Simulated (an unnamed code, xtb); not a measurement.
One start, two levels: C3H9OSi (intended: SMILES [CH2][Si](C)(C)O), reference geometry (rough xTB geometry).

```xyz
14

C     -1.8556     0.2141    -0.4500
Si    -0.1337     0.1928     0.2230
C      0.4609    -1.6204     0.3981
C      1.1005     1.1310    -0.8825
O     -0.0344     0.9729     1.6605
H     -2.6999     0.5886     0.0994
H     -2.0965    -0.1550    -1.4317
H     -0.1907    -2.1956     1.0495
H      1.4625    -1.6582     0.8157
H      0.4838    -2.1178    -0.5647
H      2.1062     1.0657    -0.4810
H      0.8388     2.1809    -0.9561
H      1.1107     0.7167    -1.8850
H     -0.5524     0.6840     2.4049
```
Charge 0, spin multiplicity 2.

With GFN2-xTB in xtb the first stationary point (minimum) lies 0.22 kJ/mol below the start; the intended bonds are there; point group C1.

Q: What does PBE0/def2-TZVP, unrestricted in the unnamed code give from the same start?

A: The same connectivity: the first stationary point (minimum) lies 7.52 kJ/mol below the start; the intended bonds are there; point group C1.
Distances (Å): C1–Si2 1.850, C1–H6 1.087, C1–H7 1.087, Si2–C3 1.869, Si2–C4 1.864, Si2–O5 1.660, C3–H8 1.093, C3–H9 1.093, C3–H10 1.094, C4–H11 1.093, C4–H12 1.092, C4–H13 1.093, O5–H14 0.958; angles (°): Si2–C1–H6 122.5, Si2–C1–H7 123.5, H6–C1–H7 114.0, C1–Si2–C3 108.7, C1–Si2–C4 111.6, C1–Si2–O5 109.9, C3–Si2–C4 111.1, C3–Si2–O5 111.2, C4–Si2–O5 104.3, Si2–C3–H8 111.5, Si2–C3–H9 110.8, Si2–C3–H10 110.9, H8–C3–H9 107.9, H8–C3–H10 107.6 (the first ones only). GFN2-xTB: This xTB method has no spin polarisation; the multiplicity only sets the occupations.
PBE0: <S²> = 0.75. Bonds are judged by distance (1.2 times the sum of covalent radii, 1.32 for bridging hydrogen, 1.5 where pieces are held stiffly; atoms across a flat four-ring of two O, N, S or halogen bridges, and doubly bridged s-block atoms, are not joined).
